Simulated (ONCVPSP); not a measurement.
PBE ONCV dataset for Fm (Z = 100), scalar-relativistic all-electron reference.

ONCVPSP 4.0.1 was run on this input:

```
# ATOM AND REFERENCE CONFIGURATION
# atsym  z   nc   nv     iexc    psfile
  Fm 100.00   13    5        4      upf
#
#   n    l    f
    1    0    2.00
    2    0    2.00
    2    1    6.00
    3    0    2.00
    3    1    6.00
    3    2   10.00
    4    0    2.00
    4    1    6.00
    4    2   10.00
    4    3   14.00
    5    0    2.00
    5    1    6.00
    5    2   10.00
    5    3   12.00
    6    0    2.00
    6    1    6.00
    6    2    0.50
    7    0    1.50
#
# PSEUDOPOTENTIAL AND OPTIMIZATION
# lmax
    3
#
#   l,   rc,      ep,       ncon, nbas, qcut
    0    1.85    0.00    4    8    6.40
    1    2.10    0.00    4    8    7.50
    2    4.00    0.00    3    7    4.00
    3    1.05    0.00    4    7    9.80
#
# LOCAL POTENTIAL
# lloc, lpopt,  rc(5),   dvloc0
    4    4    0.75    2.00
#
# VANDERBILT-KLEINMAN-BYLANDER PROJECTORs
# l, nproj, debl
    0    2    0.80
    1    2    2.00
    2    2    2.40
    3    1    0.40
#
# MODEL CORE CHARGE
# icmod, fcfact, rcfact
    0    0.00    0.00
#
# LOG DERIVATIVE ANALYSIS
# epsh1, epsh2, depsh
   -4.00    5.00    0.02
#
# OUTPUT GRID
# rlmax, drl
    6.00    0.01
#
# TEST CONFIGURATIONS
# ncnf
    4
# nvcnf
#   n    l    f
    5
    5    3   12.00
    6    0    2.00
    6    1    6.00
    6    2    0.00
    7    0    2.00
#
    5
    5    3   12.00
    6    0    2.00
    6    1    6.00
    6    2    0.00
    7    0    1.00
#
    5
    5    3   12.00
    6    0    2.00
    6    1    6.00
    6    2    0.00
    7    0    0.00
#
    6
    5    3   12.00
    6    0    2.00
    6    1    6.00
    6    2    0.00
    7    0    1.00
    7    1    1.00
#
```

Command:

```bash
oncvpsp.x < Fm.dat > Fm.out
```

Resulting log (shortened: citation, most of the input echo, consistency checks and plot data are left out):

```
ONCVPSP  (Optimized Norm-Conservinng Vanderbilt PSeudopotential)
scalar-relativistic version 4.0.1

#   n    l    f        energy (Ha)
    1    0    2.00    -5.2549336E+03
    2    0    2.00    -1.0153412E+03
    2    1    6.00    -8.1376666E+02
    3    0    2.00    -2.6292990E+02
    3    1    6.00    -2.0810980E+02
    3    2   10.00    -1.6706343E+02
    4    0    2.00    -7.0085650E+01
    4    1    6.00    -5.2272275E+01
    4    2   10.00    -3.6632698E+01
    4    3   14.00    -2.0815814E+01
    5    0    2.00    -1.6071709E+01
    5    1    6.00    -1.0370026E+01
    5    2   10.00    -5.0188121E+00
    5    3   12.00    -1.8522482E-01
    6    0    2.00    -2.2095124E+00
    6    1    6.00    -9.1777686E-01
    6    2    0.50    -2.2549566E-02
    7    0    1.50    -1.5268726E-01

Reference configufation results
  iterations    41
  all-electron total energy (Ha)   -3.47335834D+04

Begin loop to  construct optimized pseudo wave functions
and semi-local pseudopoentials for all angular momenta

Calculating optimized projector #   1

 for l=   0

    Fraction of norm inside rc  0.922553
    Optimizing pswf for qcut=   6.40 a_B^-1,  ecut=  20.50 Ha
    Residual kinetic energy error=  1.26D-05 Ha

    Energy error per electron        Cutoff
         Ha          eV             Ha
         0.01000     0.27211       12.50
         0.00100     0.02721       15.71
         0.00010     0.00272       18.34
         0.00001     0.00027       21.51

Calculating optimized projector #   2

 for l=   0

    Fraction of norm inside rc  0.041358
    Optimizing pswf for qcut=   6.40 a_B^-1,  ecut=  20.50 Ha
    Residual kinetic energy error=  6.08D-06 Ha

    Energy error per electron        Cutoff
         Ha          eV             Ha
         0.01000     0.27211        9.39
         0.00100     0.02721       13.97
         0.00010     0.00272       17.23
         0.00001     0.00027       20.05

   Wellstate for l =  1  n =  8
     eigenvalue =   1.0822
     asymptotic potential =   1.5822
     half-point radius =  4.8802

Calculating optimized projector #   1

 for l=   1

    Fraction of norm inside rc  0.828516
    Optimizing pswf for qcut=   7.50 a_B^-1,  ecut=  28.10 Ha
    Residual kinetic energy error=  3.54D-08 Ha

    Energy error per electron        Cutoff
         Ha          eV             Ha
         0.01000     0.27211       11.43
         0.00100     0.02721       16.34
         0.00010     0.00272       19.90
         0.00001     0.00027       22.65

Calculating optimized projector #   2

 for l=   1

    Fraction of norm inside rc  0.084292
    Optimizing pswf for qcut=   7.50 a_B^-1,  ecut=  28.10 Ha
    Residual kinetic energy error=  1.10D-07 Ha

    Energy error per electron        Cutoff
         Ha          eV             Ha
         0.01000     0.27211       10.18
         0.00100     0.02721       16.25
         0.00010     0.00272       20.37
         0.00001     0.00027       23.44

   Wellstate for l =  2  n = 10
     eigenvalue =   2.3775
     asymptotic potential =   2.8775
     half-point radius =  6.7750

Calculating optimized projector #   1

 for l=   2

    Fraction of norm inside rc  0.542094
    Optimizing pswf for qcut=   4.00 a_B^-1,  ecut=   8.01 Ha
    Residual kinetic energy error=  4.73D-08 Ha

    Energy error per electron        Cutoff
         Ha          eV             Ha
         0.01000     0.27211        3.19
         0.00100     0.02721        4.51
         0.00010     0.00272        5.47
         0.00001     0.00027        6.37

Calculating optimized projector #   2

 for l=   2

    Fraction of norm inside rc  0.223682
    Optimizing pswf for qcut=   4.00 a_B^-1,  ecut=   8.01 Ha
    Residual kinetic energy error=  4.26D-05 Ha

    Energy error per electron        Cutoff
         Ha          eV             Ha
         0.01000     0.27211        5.32
         0.00100     0.02721        6.59
         0.00010     0.00272        7.61
         0.00001     0.00027       12.79

Calculating optimized projector #   1

 for l=   3

    Fraction of norm inside rc  0.540091
    Optimizing pswf for qcut=   9.79 a_B^-1,  ecut=  47.92 Ha
    Residual kinetic energy error=  6.74D-02 Ha

    Energy error per electron        Cutoff
         Ha          eV             Ha
         0.01000     0.27211      124.50
         0.00100     0.02721      176.01
         0.00010     0.00272      204.09
         0.00001     0.00027      312.27

Construct Vanderbilt / Kleinmman-Bylander projectors

B matrix Hermiticity error, ll=   0
   1   2    2.3741E-04

  Orthonormal projector coefficients  2.1976E+01  1.6787E+00

B matrix Hermiticity error, ll=   1
   1   2   -2.2787E-04

  Orthonormal projector coefficients  1.6710E+01  1.1346E+00

B matrix Hermiticity error, ll=   2
   1   2   -7.2707E-05

  Orthonormal projector coefficients  6.4674E+00 -7.1403E-01

Pseudoatom total energy -161.172273

Diagnostic tests using Vanderbilt-Kleinman-Bylander pseudopotentials
  1 or more projectors used as specified by nproj input data

   l    rcore       rmatch      e in        delta e   norm test  slope test

   0   1.8579784   1.9143907  -2.2095124   0.0000014   1.0002009   1.0001973
   0   1.8579784   1.9143907  -0.1526873   0.0000028   1.0000430   1.0000358

   1   2.1066785   2.1706418  -0.9177769  -0.0000009   1.0001207   1.0001285
   1   2.1066785   2.1706418   1.0822231   0.0000217   1.0002828   1.0002828

   2   4.0195754   4.1416184  -0.0225496  -0.0000006   0.9999935   0.9999711
   2   4.0195754   4.1416184   2.3774504   0.0000751   1.0000174   1.0000174

   3   1.0525252   1.0844821  -0.1852248   0.0000834   1.0000238   0.9999759

 Testing for bound ghosts
   n   l    E NL Schr. Eq   E Basis Diag.   E Cutoff

       0                      -17.279639     76.54  WARNING - GHOST(-)
   1   0       -2.209511       -2.209498     76.54
   2   0       -0.152684       -0.090959     76.54

       1                       -7.486517     68.38  WARNING - GHOST(-)
   2   1       -0.917778       -0.917744     68.38

       2                       -4.207530     15.94  WARNING - GHOST(-)
   3   2       -0.022550       -0.020775     15.94

   4   3       -0.185141       -0.169304    194.47

 Testing for highly-localized positive-energy ghosts
       l    <radius>/rc     E Basis Diag.   E Cutoff

Test configuration 0

   n   l     f        eae           eps        diff
   1   0  2.0000-5254.93362144
   2   0  2.0000-1015.34115232
   2   1  6.0000 -813.76666097
   3   0  2.0000 -262.92990186
   3   1  6.0000 -208.10979707
   3   2 10.0000 -167.06342856
   4   0  2.0000  -70.08565019
   4   1  6.0000  -52.27227493
   4   2 10.0000  -36.63269775
   4   3 14.0000  -20.81581438
   5   0  2.0000  -16.07170857
   5   1  6.0000  -10.37002636
   5   2 10.0000   -5.01881214
   5   3 12.0000   -0.18522482   -0.18514141    8.34D-05
   6   0  2.0000   -2.20951244   -2.20951099    1.45D-06
   6   1  6.0000   -0.91777686   -0.91777779   -9.33D-07
   6   2  0.5000   -0.02254957   -0.02255013   -5.61D-07
   7   0  1.5000   -0.15268726   -0.15268444    2.82D-06

    Total energies and differences
      AE_ref= -3.47335834D+04  AE_tst= -3.47335834D+04  dif=  0.00D+00
      PS_ref= -1.61172273D+02  PS_tst= -1.61172273D+02  dif= -1.85D-12
      PSP excitation error=  1.85D-12

Test configuration 1

   n   l     f        eae           eps        diff
   1   0  2.0000-5254.92967512
   2   0  2.0000-1015.33784018
   2   1  6.0000 -813.76335592
   3   0  2.0000 -262.92652620
   3   1  6.0000 -208.10641914
   3   2 10.0000 -167.06009585
   4   0  2.0000  -70.08227655
   4   1  6.0000  -52.26891678
   4   2 10.0000  -36.62935792
   4   3 14.0000  -20.81245903
   5   0  2.0000  -16.06849230
   5   1  6.0000  -10.36689524
   5   2 10.0000   -5.01590398
   5   3 12.0000   -0.18262801   -0.18153409    1.09D-03
   6   0  2.0000   -2.20743700   -2.20655857    8.78D-04
   6   1  6.0000   -0.91502513   -0.91455229    4.73D-04
   7   0  2.0000   -0.14871187   -0.14866736    4.45D-05

    Total energies and differences
      AE_ref= -3.47335834D+04  AE_tst= -3.47336485D+04  dif= -6.51D-02
      PS_ref= -1.61172273D+02  PS_tst= -1.61237417D+02  dif= -6.51D-02
      PSP excitation error=  9.37D-05

Test configuration 2

psatom: WARNING lschvkbb convergence error n,l,iter=   3   2   4
ea(ii),et,emin,emax -2.458923E-02 -2.704816E-02 -2.704816E-02 -2.704816E-02
run_config: WARNING for fully non-local PS atom, stg. 1
 WARNING no output for configuration 3

Test configuration 3

psatom: WARNING lschvkbb convergence error n,l,iter=   3   2   3
ea(ii),et,emin,emax -2.255013E-02 -2.480514E-02 -2.480514E-02 -2.480514E-02
run_config: WARNING for fully non-local PS atom, stg. 1
 WARNING no output for configuration 4

Test configuration 4

psatom: WARNING lschvkbb convergence error n,l,iter=   3   2   4
ea(ii),et,emin,emax -2.458923E-02 -2.704816E-02 -2.704816E-02 -2.704816E-02
run_config: WARNING for fully non-local PS atom, stg. 1
 WARNING no output for configuration 5
```

Note: ghosts flagged at negative energy: s at -470.2 eV, p at -203.7 eV, d at -114.5 eV; no localised positive-energy state flagged. A true bound ghost makes a file unfit for plane-wave use.

The run took about 4.2 s on one core of a shared server CPU.
